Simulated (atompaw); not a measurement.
## Pseudopotential generation for zinc (Zn): PAW (atompaw), LDA (PW92), scalar-relativistic.

atompaw 4.2.0.5 input, output lines left out:

```
Zn 30
LDA-PW scalarrelativistic loggrid 1500 logderivrange -12 5 426
4 4 3 0 0 0
4 0 1
4 1 1
0 0 0
c
c
v
v
c
v
v
v
2
1.10 0.80 1.00 0.90
n
n
y
-0.6
n
custom rrkj vanderbiltortho sinc
3 0 troulliermartins
0.80
1.10
0.85
1.10
1.10
1.10
```

What the tests gave:

| Quantity | Value |
| --- | --- |
| Cutoffs needed | 140 Ry and 230 Ry (the cutoffs (Ry, on a coarse ladder) from which the occupation-weighted sum of valence levels, in a spherical-Bessel basis at the reference potential, stays within 10 and 1 mRy of its value at 400 Ry) |
| Ghost test | no extra level below or beside the all-electron valence levels (s, p, d, f tested) (spherical-Bessel basis up to 400 Ry, 20 bohr box) |
| Lowest eigenvalue of the overlap operator | 0.14 (s channel) |
| Overlap eigenvalues printed by atompaw (projector basis) | 0.165, 0.504, 0.951, 92.5, 147, 2.62e+05 |
| Share of each valence orbital outside the PAW sphere | 3s 7 %, 4s 96 %, 3p 10 %, 4p 99 %, 3d 27 % |

Generation and tests took about 15 s on one core of a shared server CPU.
